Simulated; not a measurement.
All-electron atom: U4+ in [Rn] 5f2. All-electron calculation, Dirac Kohn-Sham, PBE, spin-unpolarised, spherical densities, finite nucleus; open shells fill j = l - 1/2 first; Fermi nuclear charge, rms radius 5.8571 fm. Program: a radial shooting solver on a logarithmic mesh with Libxc functionals.

Unscreened Slater integrals over Kohn-Sham orbitals (eV). Large and small components are both included. Empty in this configuration: 5f7/2.

integral,value
"F0(5f5/2,5f5/2)",18.733
"F2(5f5/2,5f5/2)",9.3759
"F4(5f5/2,5f5/2)",6.1163
"F0(5f5/2,6p3/2)",15.302
"F2(5f5/2,6p3/2)",6.9650
"G2(5f5/2,6p3/2)",4.6412
"G4(5f5/2,6p3/2)",3.4548
"F0(5f5/2,6p1/2)",16.554
"G2(5f5/2,6p1/2)",6.0138
"F0(5f5/2,6s1/2)",17.573
"G3(5f5/2,6s1/2)",5.8096
"F0(5f5/2,5f7/2)",18.548
"F2(5f5/2,5f7/2)",9.2798
"F4(5f5/2,5f7/2)",6.0514
"G2(5f5/2,5f7/2)",9.2704
"G4(5f5/2,5f7/2)",6.0463
"G6(5f5/2,5f7/2)",4.4325
"F0(6p3/2,6p3/2)",13.699
"F2(6p3/2,6p3/2)",7.5546
"F0(6p3/2,6p1/2)",14.426
"G2(6p3/2,6p1/2)",7.5286
"F0(6p3/2,6s1/2)",14.962
"G1(6p3/2,6s1/2)",9.0154
"F0(6p3/2,5f7/2)",15.215
"F2(6p3/2,5f7/2)",7.0051
"G2(6p3/2,5f7/2)",4.7769
"G4(6p3/2,5f7/2)",3.5390
"F0(6p1/2,6p1/2)",15.352
"F0(6p1/2,6s1/2)",16.052
"G1(6p1/2,6s1/2)",11.073
"F0(6p1/2,5f7/2)",16.441
"G4(6p1/2,5f7/2)",4.4317
"F0(6s1/2,6s1/2)",16.894
"F0(6s1/2,5f7/2)",17.435
"G3(6s1/2,5f7/2)",5.8698
"F0(5f7/2,5f7/2)",18.369
"F2(5f7/2,5f7/2)",9.1913
"F4(5f7/2,5f7/2)",5.9927
"F6(5f7/2,5f7/2)",4.3925

Cost: the run behind this took 0.2 s (wall time) on one thread (processor not recorded).
